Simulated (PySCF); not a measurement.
# Inner-shell spinors of the heavy atoms in `BrC1CCCCC1`, C6H11Br

Geometry:
| atom | x (Å) | y (Å) | z (Å) |
| --- | --- | --- | --- |
| Br1 | 1.394 | 1.267 | 1.272 |
| C2 | 0.945 | 0.612 | -0.538 |
| C3 | -0.321 | 1.292 | -1.038 |
| C4 | -1.574 | 0.809 | -0.317 |
| C5 | -1.691 | -0.711 | -0.359 |
| C6 | -0.438 | -1.381 | 0.197 |
| C7 | 0.816 | -0.903 | -0.526 |
| H8 | 1.814 | 0.924 | -1.133 |
| H9 | -0.216 | 2.385 | -0.968 |
| H10 | -0.401 | 1.051 | -2.115 |
| H11 | -1.536 | 1.148 | 0.732 |
| H12 | -2.464 | 1.279 | -0.768 |
| H13 | -2.581 | -1.043 | 0.199 |
| H14 | -1.844 | -1.036 | -1.405 |
| H15 | -0.341 | -1.148 | 1.271 |
| H16 | -0.516 | -2.477 | 0.120 |
| H17 | 1.722 | -1.356 | -0.095 |
| H18 | 0.775 | -1.222 | -1.584 |

Level of theory for the core levels: PBE/pcJ-1 (dyall-v2z on Br), no solvent, finite nuclei, structure from PBE0-D3(BJ)/def2-SVP (PySCF 2.14.0).

Spinor energies are not binding energies: they lack relaxation and carry the functional's self-interaction error, while the splittings of deep shells compare well with spectra.

Problem. List the spinor energies −ε of Br1 between 25 eV and 9 keV with their spin–orbit splittings (spin–orbit X2C-1e with SNSO screening).

Solution. 
```json
{"shell": "2s", "−ε (eV)": "1729.5", "splitting (eV)": ""}
{"shell": "2p1/2", "−ε (eV)": "1557.0", "splitting (eV)": "47.01"}
{"shell": "2p3/2", "−ε (eV)": "1510.0", "splitting (eV)": ""}
{"shell": "3s", "−ε (eV)": "236.19", "splitting (eV)": ""}
{"shell": "3p1/2", "−ε (eV)": "176.29", "splitting (eV)": "6.81"}
{"shell": "3p3/2", "−ε (eV)": "169.48", "splitting (eV)": ""}
{"shell": "3d3/2", "−ε (eV)": "65.67", "splitting (eV)": "1.06"}
{"shell": "3d5/2", "−ε (eV)": "64.62", "splitting (eV)": ""}
```

Problem. What binding energies does ΔSCF with one localised hole give?

Solution. 
```
atom   line  binding energy (eV)  −ε less binding energy (eV)  partner line (eV)
 Br1  3d5/2                75.20                       -10.59        3d3/2 76.26
```

−ε falls short of the binding energy where the functional's self-interaction lifts the orbital by more than relaxation lowers the ion. The partner line adds the orbital splitting. Absolute values are off by a few eV, shifts between compounds are better.

Run time: the PySCF run behind this (18 atoms in its input) needed 89 s on one thread of Intel Xeon Platinum 8488C, with a peak memory of 1.8 GiB. The host was shared with other jobs.
